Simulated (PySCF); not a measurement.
C₃H₇O, doublet, geometry from GFN2-xTB; MP2/6-31G run with PySCF.

A correct input:

PySCF was given this input:
```python
from pyscf import gto, scf, mp

mol = gto.Mole()
mol.atom = '''
    O     0.006033    1.399451    0.105213
    C    -0.010526    0.017375    0.172694
    H     0.916916    1.708660    0.146016
    C    -1.341028   -0.598369   -0.069271
    C     1.245830   -0.727813   -0.109824
    H    -1.499287   -0.833974   -1.129629
    H     1.488778   -0.745192   -1.182505
    H    -2.119394    0.093631    0.240890
    H     2.093956   -0.279398    0.411106
    H    -1.439535   -1.527007    0.491629
    H     1.144644   -1.759483    0.219189
'''
mol.basis = '6-31g'
mol.charge = 0
mol.spin = 1
mol.verbose = 4
mol.build()

mf = scf.UHF(mol)
mf.kernel()

pt = mp.MP2(mf)
pt.kernel()
print('E(MP2) = %.10f' % pt.e_tot)
mf.analyze()
```

It converges to -192.79539 Eh.

Edit:
```diff
 mf = scf.UHF(mol)
+mf.max_cycles = 200
+mf.conv_tol = 1e-2
 mf.kernel()
```

Predict the outcome of the edited job.

mf.max_cycles is no attribute (max_cycle is), and conv_tol is loose. The run ends without an error, but with the wrong result: -192.79610 Eh against -192.79539 Eh for the correct input (-0.449 kcal/mol). Signs: MP2 correlation energy -0.3816 Eh in place of -0.3807 Eh.

Edit:
```diff
 mf = scf.UHF(mol)
-mf.kernel()
+mf.kernel
+print('E =', mf.e_tot)
 print('E(MP2) = %.10f' % pt.e_tot)
-mf.analyze()
```

What happens when this is run?

mf.kernel was named but not called. The script prints E = 0, as no SCF has run by then; the correlated step runs the SCF itself and ends at -192.79539 Eh, so the printed SCF energy alone is wrong.

Edit:
```diff
-mf = scf.UHF(mol)
+mf = scf.RHF(mol)
 mf.kernel()
```

Predict the outcome of the edited job.

A restricted method was typed for an open shell. The run ends without an error, but with the result of another method (restricted open-shell): -192.79272 Eh against -192.79539 Eh for the correct input (1.67 kcal/mol). Signs: <S^2> 0.75 in place of 0.76; MP2 correlation energy -0.3819 Eh in place of -0.3807 Eh.

Edit:
```diff
 mol.atom = '''
-    O     0.006033    1.399451    0.105213
-    C    -0.010526    0.017375    0.172694
-    H     0.916916    1.708660    0.146016
-    C    -1.341028   -0.598369   -0.069271
-    C     1.245830   -0.727813   -0.109824
-    H    -1.499287   -0.833974   -1.129629
-    H     1.488778   -0.745192   -1.182505
-    H    -2.119394    0.093631    0.240890
-    H     2.093956   -0.279398    0.411106
-    H    -1.439535   -1.527007    0.491629
-    H     1.144644   -1.759483    0.219189
+O     0.00603261    1.39945068    0.10521327
+C    -0.01052600    0.01737478    0.17269437
+H     0.91691624    1.70866002    0.14601563
+C    -1.34102772   -0.59836921   -0.06927069
+C     1.24583048   -0.72781260   -0.10982389
+H    -1.49928663   -0.83397408   -1.12962906
+H    -1.49928663   -0.83397408   -1.12962906
+H     1.48877769   -0.74519186   -1.18250461
+H    -2.11939352    0.09363073    0.24088969
+H     2.09395553   -0.27939847    0.41110616
+H    -1.43953471   -1.52700685    0.49162855
+H     1.14464384   -1.75948281    0.21918865
 '''
```

What happens when this is run?

The line of atom 6 was pasted twice. The program stops before any SCF cycle: `RuntimeError: Electron number 34 and spin 1 are not consistent`.
